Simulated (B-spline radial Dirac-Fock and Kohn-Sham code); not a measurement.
The L2-M23M23 Auger spectrum of Rf⁴⁺

System: Rf⁴⁺, configuration [Rn] 5f14 (predicted ground configuration).

The run's input, task.json:

```json
{"items": [{
  "Z": 104,
  "q": 4,
  "cfg": [[1, 0, 2], [2, 0, 2], [2, 1, 6], [3, 0, 2], [3, 1, 6], [3, 2, 10], [4, 0, 2], [4, 1, 6], [4, 2, 10], [4, 3, 14], [5, 0, 2], [5, 1, 6], [5, 2, 10], [5, 3, 14], [6, 0, 2], [6, 1, 6]],
  "A": 267,
  "rrms": 5.9532,
  "do": ["binding", "quiet", "double"]
}]}
```

Command: `python xray_run.py task.json out`

Model: Dirac-Fock energy differences between relaxed states, corrected for Breit and QED terms. Program: a radial B-spline solver. The two-hole levels come from diagonalising the Coulomb interaction among the jj configurations; intensities are independent-particle Coulomb rates. Kinetic energies are from the vacuum level. No correlation.

```tsv
kinetic energy (eV)	J	leading jj holes (weight)	leading LS term (weight)
14331.3	0	M2M2 (1.00)	³P0 (0.66)
16051.7	2	M2M3 (1.00)	¹D2 (0.67)
16065.5	1	M2M3 (1.00)	³P1 (1.00)
17740.0	0	M3M3 (1.00)	¹S0 (0.66)
17768.6	2	M3M3 (1.00)	³P2 (0.67)
```

The intensity is shared as follows: 16051.7 eV 46.1 %, 14331.3 eV 31.7 %, 16065.5 eV 21.4 %, 17740.0 eV 0.4 %, 17768.6 eV 0.4 %.

The strongest line, by its leading LS label ¹D2, lies at 16051.7 eV. The mean weight of the leading component is 1.00 in jj and 0.73 in LS coupling, so jj labels describe these levels better.

Values without a named source are computed, but for edge energies of neutral atoms, which are taken from tables.
